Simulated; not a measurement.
Species: Fr46+. Configuration: [Kr] 4d5 (the NIST ground configuration).

Method: scalar-relativistic Kohn-Sham, SCAN, spin-polarised, spherical densities, finite nucleus; open shells are filled with parallel spins first (spin-orbit coupling, left out, can overturn this in heavy ions); meta-GGA in the generalised Kohn-Sham scheme; Fermi nuclear charge, rms radius 5.6951 fm; computed with a radial shooting solver on a logarithmic mesh with Libxc functionals.

Energy parts (eV):
| part | energy |
|---|---|
| total | -620928.63 |
| kinetic | 720061.02 |
| electron-nucleus | -1463849.40 |
| Hartree | 132089.12 |
| exchange-correlation | -9229.37 |

Orbitals (lengths in bohr, moments of r in powers of bohr):
| orbital | occ. | eigenvalue (eV) | <1/r> |
|---|---|---|---|
| 1s up | 1 | -103647.3 | 111.3 |
| 1s down | 1 | -103646.9 | 111.3 |
| 2s up | 1 | -20814.74 | 26.24 |
| 2s down | 1 | -20809.27 | 26.24 |
| 2p up | 3 | -17941.41 | 22.51 |
| 2p down | 3 | -17935.95 | 22.51 |
| 3s up | 1 | -6767.974 | 9.817 |
| 3s down | 1 | -6764.339 | 9.817 |
| 3p up | 3 | -5949.777 | 8.756 |
| 3p down | 3 | -5945.482 | 8.758 |
| 3d up | 5 | -5193.890 | 8.159 |
| 3d down | 5 | -5187.417 | 8.159 |
| 4s up | 1 | -3051.357 | 4.641 |
| 4s down | 1 | -3028.335 | 4.635 |
| 4p up | 3 | -2752.620 | 4.238 |
| 4p down | 3 | -2730.244 | 4.229 |
| 4d up | 5 | -2451.083 | 3.950 |

The highest occupied level is 4d up at -2451.1 eV. The density falls to 0.001 e/bohr^3 at r = 0.92 bohr. The spin density at the nucleus is -5.29 e/bohr^3 (1s -21.01, 2s -46.73, 3s 14.52, 4s 47.92). Summed over all electrons, <r^2> = 2.172 bohr^2, which gives a Langevin (diamagnetic) susceptibility term of -1.72 x 10^-6 cm^3/mol. For comparison, the ionisation energy in NIST's Atomic Spectra Database is 2450 eV (theoretical). In exact Kohn-Sham theory the highest level is minus the ionisation energy, but local and semilocal functionals leave it too shallow, through self-interaction and a potential that decays too fast; potentials with the right tail come closer. The electron density at the nucleus is 4.458e+06 e/bohr^3 (large components only). Spin moment in Bohr magnetons: 5.

Empty levels of this run are not shown, since the potential may be unsettled where no density lies.

Timing: the calculation behind this took 0.22 s of wall time on one thread (processor not recorded).
